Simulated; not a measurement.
**What a proton shuttle does**

CH₆Si ([CH3][SiH3]) + NH₃ → CH₇NSi ([CH3][SiH2][NH2]) + H₂ (links in brackets), a four-centre ligand exchange, has a barrier of 2.020 eV above its start structure and a step energy of -0.205 eV. One H₂O is now added to the ring of the saddle, taking the hydrogen and handing on one of its own. Gas-phase electronic energies, without zero-point energy, by CCSD(T) at an estimated basis limit (MP2 extrapolated from triple and quadruple zeta, plus CCSD(T) − MP2 in triple zeta); the program, def2-TZVPP and QZVPP, frozen cores, on PBE0-D4/def2-TZVP structures. Extrapolation: Hartree–Fock as exp(−7.88 √X), correlation as X^−2.97. Each barrier counts from its own start structure, which holds all the molecules, is reached by relaxing down from the saddle and may not be the deepest complex; no counterpoise correction.

(1) What are the barrier and the step energy with the shuttle? (An estimate is asked for; the value comes from the calculation.)

No T1 diagnostic of these runs exceeds 0.012.

For scale, one of the runs: CCSD(T)/def2-TZVPP, 289 basis functions, launched by `dft run in.yaml --threads 8 --pin off --events-out ev --progress --plain --max-ram 19148MiB`. Hardware: 8 CPU threads of an Arm Neoverse V1, shared host. Wall time 2.4 min; peak host memory 9.1 GiB.

Answers

(1) By the calculation: Barrier 1.880 eV, 0.140 eV lower than without; step energy -0.163 eV, both from the start structure. Counted from all the molecules apart, the saddle lies at 1.471 eV with the shuttle and at 1.921 eV without; the start well goes from -0.099 to -0.410 eV. At the saddle the angle at each passing proton is N–H···H 137° without the shuttle, against N–H···O 159° and O–H···H 163° with it. Bringing in the extra molecule costs entropy, which these electronic energies leave out.
